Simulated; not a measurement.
The numbers below are computed, except where a source is named.
Rn2+, configuration [Xe] 4f14 5d8 6s2 6p4 6d2 (not the ground configuration). Code: a radial shooting solver on a logarithmic mesh with Libxc functionals. Model: Dirac Kohn-Sham, PBE, spin-unpolarised, spherical densities, finite nucleus; open shells are shared between the two j in proportion to 2j + 1; Fermi nuclear charge, rms radius 5.6915 fm.

Spin-orbit splittings of the eigenvalues, e(l+1/2) - e(l-1/2), with zeta = 2 splitting/(2l+1) and mean radii in bohr:

shell  occ.  splitting (eV)  zeta (eV)  <r> j=l-1/2  <r> j=l+1/2
2p        6               ?          ?      0.05103      0.06045
3p        6           622.1      414.7       0.1532       0.1703
3d       10           130.3      52.11       0.1475       0.1526
4p        6           156.4      104.3       0.3562       0.3914
4d       10           29.16      11.67       0.3922       0.4031
4f       14           7.059      2.017       0.4037       0.4095
5p        6           33.50      22.33       0.8044       0.8841
5d        8           4.785      1.914        1.022        1.052
6p        4           5.559      3.706        1.920        2.127
6d        2          0.5026     0.2010        2.980        3.068

Estimate the 2p splitting.

Answer. 2750 eV (zeta = 1834 eV).

The calculation behind this took 0.18 s (wall time) on one thread of Arm Neoverse V2. The host was shared with other jobs.
